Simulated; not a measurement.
`[CH3][Ga-]([CH3])([F])[AsH3+]`, relaxed with RKS PBE0-D4/def2-TZVP from a PBE-D4/def2-SVP geometry. The force threshold is 0.005 eV/Å; the program also tests the step.

The species carries charge 0 and has multiplicity 1.

Start:

```xyz
14

C     1.546   -0.660   -1.327
Ga   -0.174    0.159   -0.796
C    -1.978   -0.613   -0.548
F    -0.224    1.935   -1.122
As    0.426    0.765    1.873
H     1.741   -1.606   -0.783
H     1.523   -0.889   -2.413
H     2.383    0.042   -1.146
H    -2.641    0.111   -0.036
H    -1.950   -1.556    0.034
H    -2.420   -0.836   -1.541
H    -0.507    0.515    3.063
H     0.574    2.265    2.117
H     1.701    0.368    2.625
```

**Question.** By how much does the energy fall, and how many steps does the optimiser take? (Best estimate.)

**Answer.** The calculation gave: 6.08 kJ/mol, in 37 steps, 4 of them rejected.

**Question.** Which bonds change most? (Estimate.)

**Answer.** Computed: Ga2–As5 from 2.802 to 2.752 Å; As5–H12 from 1.532 to 1.508 Å; As5–H13 from 1.527 to 1.508 Å; As5–H14 from 1.532 to 1.514 Å.

**Question.** Give the relaxed structure. (Estimate.)

**Answer.** Computed: 
```xyz
14

C     1.519   -0.501   -1.419
Ga   -0.200    0.136   -0.712
C    -1.920   -0.795   -0.504
F    -0.384    1.925   -0.827
As    0.438    0.756    1.893
H     1.835   -1.427   -0.934
H     1.431   -0.701   -2.490
H     2.295    0.254   -1.282
H    -2.634   -0.169    0.033
H    -1.803   -1.739    0.032
H    -2.342   -1.020   -1.487
H    -0.617    1.581    2.586
H     1.551    1.767    2.010
H     0.830   -0.067    3.101
```

Wall times of runs on this molecule (14 atoms): PBE0-D4/def2-SVP single point, 3.8 s; PBE0-D4/def2-TZVP relaxation, 8 min; PBE0-D4/def2-TZVP vibrational analysis, 10 min. They ran on 8 threads of Intel Xeon at 2.5 GHz. The hosts were shared with other jobs. The program was a development build.
